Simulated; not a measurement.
Task: Charge is removed step by step from the 1s1/2 level of As31+, starting from [He]. Level of theory: Dirac Kohn-Sham, PBE, spin-unpolarised, spherical densities, point nucleus (a radial shooting solver on a logarithmic mesh with Libxc functionals). At the starting occupation the eigenvalue is -14257.5 eV. Estimate the energy to remove one whole electron from this level, the eigenvalue at the end, and how far E(n) bends from a straight line.

Result: Delta-SCF 14510.7 eV; final eigenvalue -14760.5 eV; the deviation from the straight line is -62.961 eV at 0.5 electron removed, the largest on the grid computed. Slater's transition state (half an electron removed) gives 14511.6 eV. Integrating minus the eigenvalue over the occupation (Janak's theorem) gives 14510.7 eV. The mean slope of the eigenvalue, de/dn, is 503 eV per electron. Ionisation energy of As31+ in the NIST Atomic Spectra Database: 14447.7 eV (theoretical).

Beside tabulated values, note that spin-unpolarised runs miss the spin-polarisation part of the exchange energy of open shells.

Cost: 9 timed runs behind this needed 0.01 s of wall time each, on one thread (processor not recorded).
